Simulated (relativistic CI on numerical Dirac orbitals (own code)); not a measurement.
# What each ingredient does to the levels of Rn58+

Base calculation: Dirac-Coulomb-Breit CI, orbitals from a KLI potential per configuration, a model potential for QED, unscaled Slater integrals.

CI space (outside the closed core [Ne]): 3s²3p⁶3d¹⁰, 3s²3p⁶3d⁹4s, 3s²3p⁶3d⁹4p, 3s²3p⁶3d⁹4d, 3s²3p⁵3d¹⁰4s, 3s²3p⁶3d⁹4f, 3s²3p⁵3d¹⁰4p, 3s²3p⁶3d⁸4s², 3s²3p⁵3d¹⁰4d, 3s²3p⁶3d⁸4s4p, 3s3p⁶3d¹⁰4s, 3s²3p⁶3d⁹5s, 3s²3p⁵3d¹⁰4f, 3s²3p⁶3d⁸4p², 3s²3p⁶3d⁸4s4d, 3s²3p⁶3d⁹5p, 3s²3p⁵3d⁹4s², 3s3p⁶3d¹⁰4p, 3s²3p⁶3d⁸4p4d, 3s²3p⁶3d⁹5d, 3s²3p⁶3d⁹5f, 3s²3p⁵3d⁹4s4p, 3s²3p⁶3d⁹5g, 3s²3p⁶3d⁸4d², 3s3p⁶3d¹⁰4d, 3s²3p⁵3d⁹4p², 3s²3p⁵3d⁹4s4d, 3s3p⁶3d¹⁰4f, 3s3p⁶3d⁹4s², 3s²3p⁵3d¹⁰5s, 3s²3p⁴3d¹⁰4s², 3s²3p⁶3d⁹6s, 3s²3p⁵3d⁹4p4d, 3s²3p⁶3d⁹6p, 3s²3p⁵3d¹⁰5p, 3s²3p⁶3d⁹6d. Levels of other configurations are missing.

Variants: (1) valence Slater integrals scaled by 0.9; (2) only the first 3 configurations. Shifts of the energy above 3s²3p⁶3d¹⁰ ¹S0, in eV, for the lowest level and the first level of each name with at least 55 % of one term (blank where a level changes its place among those of its configuration and J or its character, or is not in the variant):

| Level | Base | Δ(1) | Δ(2) |
| --- | --- | --- | --- |
| 3s²3p⁶3d¹⁰ ¹S0 | 0.00 | 0.00 | 0.00 |
| 3s²3p⁶3d⁹4s ³D3 | 2299.02 | -0.06 | -0.90 |
| 3s²3p⁶3d⁹4s ¹D2 | 2301.42 | -0.29 | -0.91 |
| 3s²3p⁶3d⁹4s ³D1 | 2436.39 | -0.09 | -0.96 |
| 3s²3p⁶3d⁹4s ³D2 | 2437.83 | -0.26 | -1.04 |
| 3s²3p⁶3d⁹4p ³F°2 | 2563.60 | -0.02 | -1.10 |
| 3s²3p⁶3d⁹4p ³F°4 | 2654.56 | +0.05 | -1.05 |
| 3s²3p⁶3d⁹4p ¹P°1 | 2658.27 | -0.21 | -0.22 |
| 3s²3p⁶3d⁹4p ³D°3 | 2661.02 | -0.59 | -1.21 |
| 3s²3p⁶3d⁹4p ³P°0 | 2788.09 | +0.49 | -0.74 |
| 3s²3p⁶3d⁹4d ¹P1 | 2886.32 | +0.47 |  |
| 3s²3p⁶3d⁹4d ³G5 | 2888.45 | +0.20 |  |
| 3s²3p⁶3d⁹4d ³D3 | 2893.58 | -0.26 |  |
| 3s²3p⁶3d⁹4d ³F4 | 2895.93 | -0.52 |  |

At this charge energies of transitions that change n are usually good to better than 1 %, and those within a shell (Δn = 0) to a few per cent.

Ionisation energy from the two ground configurations alone: base 6169.04 eV. The NIST ASD value (theoretical) is 6169 eV.

LS names give the leading component of a level, which can be under half, so a name can repeat, a term be missing and a line seem to break the LS rules.

Timing: 3 timed runs behind this took 0.11 to 4.8 s of wall time each, on one thread (processor not recorded).
